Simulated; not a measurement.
`CO[SiH2][SnH3]` and `CO[SiH2]OC` differ in one atom or group.

PBE0-D4/def2-TZVP geometries, multiplicity 1. Each molecule was computed in one conformer, which needn't be the lowest.

Elements past krypton have def2 core potentials.

| property | `CO[SiH2][SnH3]` |
| --- | --- |
| HOMO–LUMO gap (PBE0/def2-TZVPP) / eV | 7.04 |
| HOMO–LUMO gap (ωB97M-V/def2-TZVPP) / eV | 10.77 |
| LUMO energy (ωB97M-V/def2-TZVPP) / eV | 1.28 |
| HOMO energy (PBE/def2-TZVPP) / eV | -6.27 |
| LUMO energy (PBE0/def2-TZVPP) / eV | -0.40 |
| HOMO–LUMO gap (B3LYP/def2-TZVPP) / eV | 6.67 |

Question: What does the change do to each property? (An estimate is asked.)

Answer: the program gave:
```csv
property,`CO[SiH2]OC`,shift
HOMO–LUMO gap (PBE0/def2-TZVPP) / eV,9.18,2.14
HOMO–LUMO gap (ωB97M-V/def2-TZVPP) / eV,13.15,2.38
LUMO energy (ωB97M-V/def2-TZVPP) / eV,2.48,1.20
HOMO energy (PBE/def2-TZVPP) / eV,-6.68,-0.41
LUMO energy (PBE0/def2-TZVPP) / eV,0.93,1.33
HOMO–LUMO gap (B3LYP/def2-TZVPP) / eV,8.66,1.99
```

With PBE0 the HOMO falls by 0.81 eV and the LUMO rises by 1.33 eV, so the gap widens by about 2.14 eV. PBE moves the HOMO by -0.41 eV and ωB97M-V by -1.19 eV.

B3LYP here is the variant with VWN-RPA as its local correlation; programs differ in this.

Positive LUMOs are unbound, so they and the gaps depend on the basis.

Wall times of runs on species here (12 to 13 atoms): PBE0-D4/def2-TZVPP single point (2 runs), 2.9 to 3.3 s each; B97M-V/def2-TZVPP single point, 8.5 s; wB97M-V/def2-TZVPP single point (2 runs), 11 s each; PBE0-D4/def2-TZVP relaxation (2 runs), 53 to 56 s each; PBE0-D4/def2-TZVP vibrational analysis, 3.4 min. They ran on 4 threads of Arm Neoverse V2 or Intel Xeon Platinum 8259CL. The hosts were shared, and the program was a development build.
